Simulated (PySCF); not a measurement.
CH6BClOSi (SMILES CB(Cl)O[SiH3]), singlet, at a GFN2-xTB geometry. Base run: B3LYP/6-31G (PySCF).

Here is a job for PySCF.
```python
from pyscf import gto, scf, dft, solvent

mol = gto.Mole()
mol.atom = '''
    B    -0.084255    0.488137    0.463124
    Cl    0.972733    1.835962    0.129081
    C    -1.047245    0.565566    1.724179
    H    -1.653847   -0.330285    1.826223
    H    -1.716166    1.420884    1.654151
    H    -0.479385    0.696079    2.643107
    O    -0.022900   -0.531420   -0.360838
    Si   -0.328724   -1.971191   -1.033584
    H    -1.357579   -2.671000   -0.259795
    H     0.952764   -2.667844   -0.983295
    H    -0.792176   -1.645237   -2.378586
'''
mol.basis = '6-31g'
mol.charge = 0
mol.spin = 0
mol.verbose = 4
mol.build()

mf = dft.RKS(mol)
mf.xc = 'b3lyp'
mf.kernel()
```

The base run was repeated with changes; each row names its change, and settings that it needs were set with it.

```csv
change,ΔE vs base (kcal/mol),dipole (D),HOMO-LUMO gap (eV)
base,0.000,3.27,8.02
model = C-PCM; solvent = n-hexane,-1.33,3.57,8.24
model = IEF-PCM; solvent = acetonitrile,-2.95,3.96,8.40
model = IEF-PCM; solvent = dimethylsulfoxide,-2.98,3.97,8.40
model = IEF-PCM; solvent = n-hexane; lebedev_order = 41,-1.11,3.53,8.22
model = COSMO; solvent = n-hexane,-1.04,3.51,8.20
model = ddCOSMO; solvent = n-hexane,-1.37,3.57,8.26
model = IEF-PCM; solvent = n-hexane; lebedev_order = 11,-1.09,3.53,8.22
model = IEF-PCM; solvent = chloroform,-2.16,3.78,8.34
model = IEF-PCM; solvent = n-hexane; vdw_scale = 1.0,-1.83,3.61,8.27
model = IEF-PCM; solvent = n-hexane; vdw_scale = 1.4,-0.72,3.47,8.17
model = SS(V)PE; solvent = n-hexane,-1.10,3.53,8.22
```

The base is the gas phase, so ΔE is the electrostatic part of solvation at a fixed geometry, without cavity and dispersion terms.
